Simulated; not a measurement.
C$_{2}$H$_{9}$GaN, charge +1, singlet, at a GFN2-xTB geometry (such geometries of metal compounds can be far from the true shape). Base run: HF/def2-SV(P).

Geometry (Å):
```xyz
13

Ga     0.0123     0.2709     0.0732
C      1.5622     0.9124    -1.0814
H      2.4809     0.4100    -0.7677
H      1.6914     1.9923    -0.9768
H      1.3552     0.6733    -2.1280
C     -1.5119     0.3624     1.4206
H     -2.4286    -0.0083     0.9541
H     -1.6661     1.3926     1.7501
H     -1.2686    -0.2575     2.2874
N     -0.0788    -1.9123    -0.5116
H     -0.7798    -2.0868    -1.2348
H     -0.3244    -2.5167     0.2754
H      0.8087    -2.2582    -0.8822
```
Charge +1, spin multiplicity 1.
All else is at the program's defaults.
Base energy -2058.10940 Eh.

Each row names what was changed in the base input (with any setting that the change needs).

```tsv
change	ΔE vs base (kcal/mol)	<S^2>
base	0.000	0.000
charge = 0; multiplicity = 2	-79.9	0.779
charge = 3; multiplicity = 1	847.0	0.000
charge = 2; multiplicity = 2	326.1	0.864
charge = 2; multiplicity = 4	(withheld)	(withheld)
charge = 1; multiplicity = 3	119.6	2.120
charge = 1; multiplicity = 5	(withheld)	(withheld)
reference = unrestricted	0.000	0.000
```

Task: Complete the blanks.

Result: 
- charge = 2; multiplicity = 4, ΔE vs base (kcal/mol): 449.1
- charge = 2; multiplicity = 4, <S^2>: 3.768
- charge = 1; multiplicity = 5, ΔE vs base (kcal/mol): 219.0
- charge = 1; multiplicity = 5, <S^2>: 6.017

All states are at the same geometry, so the differences are vertical. Another spin state of an ion may lie lower. Anions depend strongly on diffuse functions, and one that lies above the neutral species isn't bound at this level. A row whose <S^2> is well above S(S+1) is a mixture of spin states.
